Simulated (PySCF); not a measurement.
**Assigning NMR signals**

Geometry:
```json
{"atom": "C1", "x (Å)": "3.340", "y (Å)": "0.256", "z (Å)": "-0.064"}
{"atom": "N2", "x (Å)": "2.306", "y (Å)": "-0.044", "z (Å)": "0.569"}
{"atom": "C3", "x (Å)": "1.012", "y (Å)": "0.116", "z (Å)": "-0.029"}
{"atom": "C4", "x (Å)": "0.189", "y (Å)": "1.082", "z (Å)": "0.828"}
{"atom": "C5", "x (Å)": "-1.140", "y (Å)": "1.388", "z (Å)": "0.144"}
{"atom": "C6", "x (Å)": "-1.875", "y (Å)": "0.137", "z (Å)": "-0.283"}
{"atom": "C7", "x (Å)": "-2.154", "y (Å)": "-0.964", "z (Å)": "0.692"}
{"atom": "C8", "x (Å)": "-1.142", "y (Å)": "-1.170", "z (Å)": "-0.400"}
{"atom": "C9", "x (Å)": "0.330", "y (Å)": "-1.258", "z (Å)": "-0.050"}
{"atom": "H10", "x (Å)": "3.348", "y (Å)": "0.651", "z (Å)": "-1.088"}
{"atom": "H11", "x (Å)": "4.298", "y (Å)": "0.124", "z (Å)": "0.417"}
{"atom": "H12", "x (Å)": "1.081", "y (Å)": "0.516", "z (Å)": "-1.058"}
{"atom": "H13", "x (Å)": "0.750", "y (Å)": "2.008", "z (Å)": "0.972"}
{"atom": "H14", "x (Å)": "0.033", "y (Å)": "0.633", "z (Å)": "1.809"}
{"atom": "H15", "x (Å)": "-0.948", "y (Å)": "1.997", "z (Å)": "-0.744"}
{"atom": "H16", "x (Å)": "-1.771", "y (Å)": "1.977", "z (Å)": "0.815"}
{"atom": "H17", "x (Å)": "-2.645", "y (Å)": "0.330", "z (Å)": "-1.022"}
{"atom": "H18", "x (Å)": "-1.788", "y (Å)": "-0.855", "z (Å)": "1.701"}
{"atom": "H19", "x (Å)": "-3.100", "y (Å)": "-1.481", "z (Å)": "0.629"}
{"atom": "H20", "x (Å)": "-1.441", "y (Å)": "-1.819", "z (Å)": "-1.214"}
{"atom": "H21", "x (Å)": "0.463", "y (Å)": "-1.706", "z (Å)": "0.937"}
{"atom": "H22", "x (Å)": "0.844", "y (Å)": "-1.896", "z (Å)": "-0.771"}
```

Theory: geometry from GFN2-xTB, GIAO PBE0/pcSseg-1 shieldings, in PySCF (gas phase, one conformer, non-relativistic Hamiltonian).

Chemical shifts δ = σref − σ; ¹³C, ¹H against TMS, all at this level.

(1) Assign these signals to the numbered atoms. ¹³C{¹H} NMR (computed): δ 151.8 (CH2), 74.4 (CH), 37.1 (CH2), 32.3 (CH2), 26.0 (CH2), 13.7 (CH), 12.6 (CH2), 10.5 (CH).

(2) Assign these signals to the numbered atoms. ¹H NMR (400 MHz, computed): δ 7.76 (d, 1H), 7.09 (d, 1H), 2.65 (m, 1H), 2.09 (m, 1H), 1.95 (m, 1H), 1.92 (m, 1H), 1.89 (m, 1H), 1.45 (m, 1H), 1.16 (m, 1H), 0.93 (m, 1H), 0.90 (m, 1H), 0.66 (m, 1H), 0.01 (m, 1H).

## Answers

(1) 
| δ (ppm) | atoms | environment | reason |
| --- | --- | --- | --- |
| 151.8 | C1 | C=N carbon | – |
| 74.4 | C3 | sp3 CH bonded to N | the inductive effect lowers its shielding |
| 37.1 | C9 | sp3 CH2 in a ring | aliphatic region, no heteroatom directly attached |
| 32.3 | C4 | sp3 CH2 in a ring | – |
| 26.0 | C5 | sp3 CH2 in a ring | – |
| 13.7 | C6 | three-membered-ring carbon | carbons of three-membered rings are unusually shielded |
| 12.6 | C7 | three-membered-ring carbon | – |
| 10.5 | C8 | three-membered-ring carbon | – |

C6 and C7 lie closer than the usual error of such a calculation, so a measured spectrum could show them in the other order.

(2) 
7.76 → H10, hydrogen on a C=N carbon
7.09 → H11, hydrogen on a C=N carbon
2.65 → H12, hydrogen on an sp3 CH bonded to N: its carbon carries N, an electronegative neighbour
2.09 → H16, hydrogen on an sp3 CH2 in a ring
1.95 → H15, hydrogen on an sp3 CH2 in a ring: far from electronegative atoms and π systems
1.92 → H21, hydrogen on an sp3 CH2 in a ring
1.89 → H22, hydrogen on an sp3 CH2 in a ring
1.45 → H14, hydrogen on an sp3 CH2 in a ring
1.16 → H13, hydrogen on an sp3 CH2 in a ring
0.93 → H20, hydrogen on a three-membered-ring carbon: cyclopropane-type protons are shielded by the ring
0.90 → H17, hydrogen on a three-membered-ring carbon
0.66 → H19, hydrogen on a three-membered-ring carbon
0.01 → H18, hydrogen on a three-membered-ring carbon

H15 and H21; H21 and H22; H20 and H17 lie closer than the usual error of such a calculation, so a measured spectrum could show them in the other order.

Shifts are as computed. Against solution values, carbons near 30 ppm lie about +3 ppm off and those near 130 ppm about +5 ppm. Of 1211 compounds with measured shifts, 218 miss one by over three times the rms of a fit or turn the order of signals round; such compounds aren't used in these exercises. Multiplicities follow the n + 1 count of equivalent neighbours, as no J values were calculated; m marks all less simple cases, F and P coupling included.

Run time: the PBE0/pcSseg-1 NMR shielding run behind this (22 atoms in its input) took 43 s of wall time on one thread (processor not recorded).
